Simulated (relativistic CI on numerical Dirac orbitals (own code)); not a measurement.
The 51-electron sequence from Pa⁴⁰⁺ to Lr⁵²⁺

Calculated at this level of theory: Dirac-Coulomb-Breit CI, KLI orbitals optimised for each configuration, model QED (radiative potential, 1s self-energy scaled to tabulated hydrogen-like ionisation energies), unscaled Slater integrals (own radial code, finite nucleus).

CI space (outside the closed core [Kr] 4d10): 4f³5s², 4f⁵, 5s²5p³, 4f5s²5p², 4f⁴5s, 4f²5s²5p, 4f5s²5d², 5s²5p5d². Double excitations out of closed p, d and f shells are left out; levels of such configurations are missing from the list, as are those of other unlisted configurations, and high levels can miss mixing partners.

Energies above each ion's lowest level, in cm⁻¹. Levels are followed by their leading LS label, which can pass from one level to another where the coupling changes.

```
  Ion  4f⁵ ⁴G°5/2  4f⁵ ⁶H°7/2  4f⁵ ⁶H°5/2  4f⁵ ⁶F°1/2  4f⁵ ⁶H°9/2  4f⁵ ²L°15/2  4f⁵ ⁶F°7/2
Pa⁴⁰⁺         0.0     70464.4     83593.7    100730.2    107366.3     112489.6    129129.1
Cm⁴⁵⁺         0.0    106965.0    120210.8    141547.7    152141.7     150532.9    179116.9
Bk⁴⁶⁺         0.0    115480.0    128795.2    150900.0    162150.0     159342.4    190291.9
Cf⁴⁷⁺         0.0    124425.2    137821.9    160673.7    172538.0     168577.4    201868.6
Es⁴⁸⁺         0.0    133811.5    147300.8    170879.8    183319.4     178248.6    213853.4
Fm⁴⁹⁺         0.0    143650.8    157242.8    181530.7    194509.1     188367.7    226255.4
Md⁵⁰⁺         0.0    153954.5    167658.2    192637.9    206121.5     198945.8    239083.9
No⁵¹⁺         0.0    164734.9    178558.6    204214.0    218171.9     209994.8    252350.0
Lr⁵²⁺         0.0    176004.9    189956.1    216272.3    230676.1     221527.2
```

The lowest level keeps the configuration 4f⁵ and J = 5/2 throughout.

Between Z = 100 and 103 the energy of 4f⁵ ⁶H°7/2 follows a local power law Z^6.9. For orientation: electrostatic splittings inside a shell grow about linearly with the screened charge, excitations that change n as its square, and fine structure as its fourth power; written in Z itself the exponents are larger, since the screened charge grows faster in proportion.

Timing: 9 timed runs behind this needed 0.84 to 1.2 s of wall time each (median 0.95 s), on one thread of Intel Xeon Platinum 8259CL (Skylake/Cascade Lake). The hosts were shared with other jobs.
